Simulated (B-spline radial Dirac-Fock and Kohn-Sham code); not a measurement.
# Subshell cross sections of Th⁴⁺, photon energy 2930 eV

System: thorium as Th⁴⁺, configuration 1s2 2s2 2p6 3s2 3p6 3d10 4s2 4p6 4d10 4f14 5s2 5p6 5d10 6s2 6p6.

Method: the independent-particle Dirac-Slater model, thresholds from Dirac-Fock. Computed with a radial atomic solver. The asymmetry parameter β is from the dipole term alone. Kinetic energies are from the vacuum level.

The last column is dσ/dΩ = σ/(4π) · [1 + β P₂(cos θ)] at θ = 90° from the polarisation vector of linearly polarised light.

```
subshell  electrons  binding (eV)  kinetic (eV)  σ (kb)     β  dσ/dΩ (kb/sr)
      4s          2        1380.3        1549.7    11.9  1.75          0.120
   4p1/2          2        1221.6        1708.4    14.2  1.54          0.259
   4p3/2          4        1017.8        1912.2    38.4  1.51          0.755
   4d3/2          4         762.9        2167.1    47.2  1.26           1.38
   4d5/2          6         725.3        2204.7       ?     ?              ?
   4f5/2          6         388.8        2541.2    32.1  1.07           1.18
   4f7/2          8         379.6        2550.4    40.1  1.06           1.50
      5s          2         342.1        2587.9    3.40  1.78         0.0292
   5p1/2          2         279.4        2650.6    3.76  1.68         0.0479
   5p3/2          4         233.1        2696.9    9.17  1.63          0.137
   5d3/2          4         137.8        2792.2    8.52  1.38          0.210
   5d5/2          6         130.9        2799.1    11.8  1.41          0.277
      6s          2         87.23        2842.8   0.758  1.79        0.00628
   6p1/2          2         66.48        2863.5   0.743  1.70        0.00882
   6p3/2          4         57.66        2872.3    1.73  1.65         0.0244
```

Q: What are σ and β for 4d5/2?

A: σ = 66.3 kb, the largest of all subshells and 23 % of the total, and β = 1.33, which gives dσ/dΩ = 1.75 kb/sr.

Run: 12 s of CPU time on 1 thread of Neoverse-N1 (shared host), peak memory 0.49 GiB.
